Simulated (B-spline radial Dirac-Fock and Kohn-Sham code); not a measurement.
**Auger decay of the M2 hole in Bk**

System: the Bk atom, [Rn] 5f9 7s2.

Calculated with a B-spline atomic structure program, using a relativistic independent-particle model: LDA orbitals of the hole state, radiative multipoles to third order, Auger rates from the Coulomb interaction with a continuum orbital, Dirac-Fock energies. Kinetic energies are configuration averages from the vacuum level; the two-hole energies are estimated from single-hole states.

| transition | kinetic energy (eV) | width (meV) | share (%) |
| --- | --- | --- | --- |
| M2-M4N2 | 171.1 | 848 | 5.5 |
| M2-M3N5 | 213.2 | 315 | 2.0 |
| M2-M5N2 | 396.2 | 952 | 6.2 |
| M2-M4N3 | 490.0 | 487 | 3.2 |
| M2-M3N6 | 601.0 | 473 | 3.1 |
| M2-M3N7 | 617.5 | 371 | 2.4 |
| M2-M4N4 | 785.3 | 275 | 1.8 |
| M2-M4N5 | 841.3 | 494 | 3.2 |
| M2-M4N6 | 1232.8 | 2690 | 17.4 |
| M2-M4N7 | 1246.1 | 4250 | 27.6 |
| M2-M4O1 | 1360.1 | 210 | 1.4 |
| M2-M4O2 | 1437.9 | 175 | 1.1 |
| M2-M4O7 | 1772.8 | 225 | 1.5 |
| M2-N2N5 | 3636.4 | 251 | 1.6 |
| M2-N2N7 | 4039.9 | 169 | 1.1 |
| M2-N6N7 | 5096.2 | 177 | 1.2 |

Coster-Kronig rates are the weakest part of this model and often come out 1.5 to 2.5 times too large. The listed channels hold 80 % of the non-radiative rate. Summed by principal shells, of 15.4 eV in all: MMN 76.8 %, MMO 10.1 %, MNN 9.0 %, MNO 2.7 %, MMP 0.9 %, MNP 0.3 %.
